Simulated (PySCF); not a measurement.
C3H10OSi4: full NMR table

* Formula: C3H10OSi4
* SMILES: C#C[Si@@H]1[SiH2][SiH2][Si@@H]1OC
* Point group of the computed structure: C1
* Degrees of unsaturation: 3
* Carbon signals: 3
* Proton signals: 8

Mapped SMILES: `[CH:1]#[C:2][Si@@H:3]1[SiH2:4][SiH2:5][Si@@H:6]1[O:7][CH3:8]`. Each H is labelled by its parent atom. Ha(Si4), Ha(Si5) are cis to C2 on the ring; Hb(Si4), Hb(Si5) are trans to C2 on the ring.

- shieldings: GIAO PBE0/pcSseg-1
- geometry from GFN2-xTB
- program: PySCF 2.14
- one conformer, relativity neglected, averaged over atoms made equivalent by symmetry, fast rotation or ring inversion, no solvent model

Shifts are taken against calculated references (same method and geometry level): ¹H, ¹³C, ²⁹Si against TMS; ¹⁷O vs H2O.

```tsv
carbon	δC, type	δH (multiplicity)	HMBC from (2–3 bonds)	span of the C tensor (ppm)
C1	110.3, CH	2.27 (d)	H(Si3)	236
C2	85.5, C	–	H(Si6), H(Si3), Ha(Si4), Hb(Si4), H(C1)	287
C8	54.7, CH3	3.92 (s)	H(Si6)	79
```

Other nuclei:
```tsv
atoms	nucleus	environment	δ (ppm)	σ (ppm)
H(Si6)	¹H	hydrogen on a silicon bonded to O, 2 Si, in a 4-membered ring	6.42	25.30
H(Si3)	¹H	hydrogen on a silicon bonded to C, 2 Si, in a 4-membered ring	4.89	26.83
Ha(Si4)	¹H	hydrogen on a silicon bonded to 2 Si, in a 4-membered ring	4.30	27.41
Ha(Si5)	¹H	hydrogen on a silicon bonded to 2 Si, in a 4-membered ring	4.23	27.49
Hb(Si4)	¹H	hydrogen on a silicon bonded to 2 Si, in a 4-membered ring	4.10	27.62
Hb(Si5)	¹H	hydrogen on a silicon bonded to 2 Si, in a 4-membered ring	3.92	27.80
Si6	²⁹Si	silicon bonded to O, 2 Si, H, in a 4-membered ring	20.9	328.3
Si3	²⁹Si	silicon bonded to C, 2 Si, H, in a 4-membered ring	-77.4	426.5
Si5	²⁹Si	silicon bonded to 2 Si, 2 H, in a 4-membered ring	-92.8	442.0
Si4	²⁹Si	silicon bonded to 2 Si, 2 H, in a 4-membered ring	-94.4	443.6
O7	¹⁷O	oxygen bonded to C, Si	-11.2	347.2
```

1. Carbon types of the structure: 1 × C, 1 × CH, 1 × CH3, leaving 6 H on heteroatoms.
2. δC 110.3: terminal alkyne carbon.
3. δC 85.5: alkyne carbon; the triple bond shields along its axis, which puts it between sp3 and sp2 carbons.
4. δC 54.7: methyl carbon bonded to O; deshielded by the electronegative neighbour.
5. δH 3.92: hydrogen on a methyl carbon bonded to O; its carbon carries O, an electronegative neighbour.
6. δH 2.27: hydrogen on a terminal alkyne carbon; it lies on the axis of the triple bond, in its shielding cone.

Shifts are as computed. Against solution values, carbons near 30 ppm lie about +3 ppm off and those near 130 ppm about +5 ppm. Of 1211 compounds with measured shifts, 218 miss one by over three times the rms of a fit or turn the order of signals round; such compounds aren't used in these exercises. Experimental scales use liquid or dissolved standards, which lie at an offset from isolated H2O (liquid H2O: subtract about 36 ppm). Multiplicities follow the n + 1 count of equivalent neighbours, as no J values were calculated; m marks all less simple cases, F and P coupling included.

The PBE0/pcSseg-1 NMR shielding run behind this (18 atoms in its input) needed 2 min of wall time on one thread of Intel Xeon at 2.5 GHz, with a peak memory of 1 GiB. The host was shared, so the time is rough.
